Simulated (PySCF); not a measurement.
Compound: furfural, C₅H₄O₂.
Atom-mapped SMILES: `[O:1]=[CH:2][c:3]1[cH:4][cH:5][cH:6][o:7]1` (hydrogens: H8 on C2; H9 on C4; H10 on C5; H11 on C6)

Method: TDDFT CAM-B3LYP/def2-SVPD, vertical, gas phase, core orbitals frozen in the response in PySCF. Isolated species at its PBE0-D3(BJ)/def2-SVP geometry (one conformer only). Torsions of this conformer, `[O:1]=[CH:2][c:3]1[cH:4][cH:5][cH:6][o:7]1`: O1–C2–C3–C4 0°.

Broadening: Gaussians 0.4 eV wide at half height, area fixed by f = 4.319×10⁻⁹ ∫ε dν̃. The width is an assumption, not a result. The curve ends short of the highest state used, and states not computed would add to its high-energy end.

E (eV), ε (L mol⁻¹ cm⁻¹) and a bar:
```
     3.33          0 
     3.42          0 
     3.52          1 
     3.61          3 
     3.71          9 
     3.80         15 
     3.90         19 
     3.99         18 
     4.09         12 
     4.18          6 
     4.28          3 
     4.37          8 
     4.47         69 
     4.56        371 
     4.66       1715 ##
     4.75       5063 ######
     4.85      12130 ###############
     4.94      19800 ########################
     5.04      24555 ##############################
     5.13      22160 ###########################
     5.23      14225 #################
     5.32       7098 #########
     5.42       2358 ###
     5.51        651 #
     5.61        114 
     5.70         31 
     5.80         73 
     5.89        224 
     5.99        575 #
     6.08        999 #
     6.18       1328 ##
     6.27       1276 ##
     6.37        878 #
     6.46        470 #
     6.56        191 
     6.65        163 
     6.75        489 #
     6.84       1393 ##
     6.94       3435 ####
     7.03       5925 #######
     7.13       7953 ##########
     7.22       7791 ##########
     7.32       5582 #######
     7.41       3310 ####
```

Problem. Locate the maxima and give the states behind the curve.

Solution. 316 nm (3.93 eV), ε about 20, made up of S1 (100%); 245 nm (5.05 eV), ε about 25000, made up of S2 (100%); 200 nm (6.21 eV), ε about 1400, made up of S3 (100%); 173 nm (7.17 eV), ε about 8100, made up of S5 (98%) (ε in L mol⁻¹ cm⁻¹; maxima over ε = 5, shares over 10%). The states used: S1 3.93 eV (f 0.0003); S2 5.05 eV (f 0.365); S3 6.21 eV (f 0.020); S4 6.98 eV (f 0.0041); S5 7.17 eV (f 0.119); S6 7.73 eV (f 0.018); S7 7.76 eV (f 0.011); S8 7.79 eV (f 0.0048); S9 7.90 eV (f 0.0001); S10 8.01 eV (f 0.0000).

Problem. What would ε be at 5.05 eV, the highest of these maxima, with half the width (0.2 eV)?

Solution. About 49200 L mol⁻¹ cm⁻¹ against 24600, a factor of about 2.00; a lone state at its own centre would give exactly 2.

Problem. On this curve, what absorbance would a 10⁻⁵ mol/L sample give at 254 nm over a 1 cm path?

Solution. 254 nm is 4.881 eV, where ε is about 15000 L mol⁻¹ cm⁻¹, so A = ε c l ≈ 0.15 (Beer–Lambert, with the gas-phase spectrum and the assumed width).

Problem. Coming from long wavelengths, where does ε first pass 100 L mol⁻¹ cm⁻¹?

Solution. At about 276 nm (4.49 eV), 0.56 eV above S1.

All these states lie below the vertical ionisation energy of 9.38 eV (ΔSCF).

On one thread of an Arm Neoverse V2, shared host, this took 94 s wall.
